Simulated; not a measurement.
Question: The mean radii <r> (bohr) of the occupied orbitals of an atom or ion are listed with their occupations. Method: scalar-relativistic Kohn-Sham, BLYP, spin-unpolarised, spherical densities, point nucleus; computed with a radial shooting solver on a logarithmic mesh with Libxc functionals.

orbital  occ.      <r>
1s          2  0.01044
2s          2  0.04386
2p          6  0.04359
3s          2   0.1142
3p          6   0.1232
3d         10   0.1133
4s          2   0.2441
4p          6   0.2720
4d         10   0.2808
4f         14   0.2679
5s          2   0.4859
5p          6   0.5601
5d         10   0.6369
6s          2    1.021
6p          6    1.290
5f         14   0.8012
7s          2    2.602
6d          5    1.962

Name the element and its charge.

Answer: Z = 108, hassium, charge +1: Hs+ in [Rn] 5f14 6d5 7s2. The 1s radius gives Z: for a bare nucleus <r> = (2 gamma + 1)/(2Z) with gamma = sqrt(1 - (Z/c)^2), 0.01033 bohr for Z = 108, and screening makes it slightly larger (0.01044 here). The occupations add up to 107, and the charge is Z minus that.

Timing: the run behind this took 0.23 s of wall time on one thread (processor not recorded).
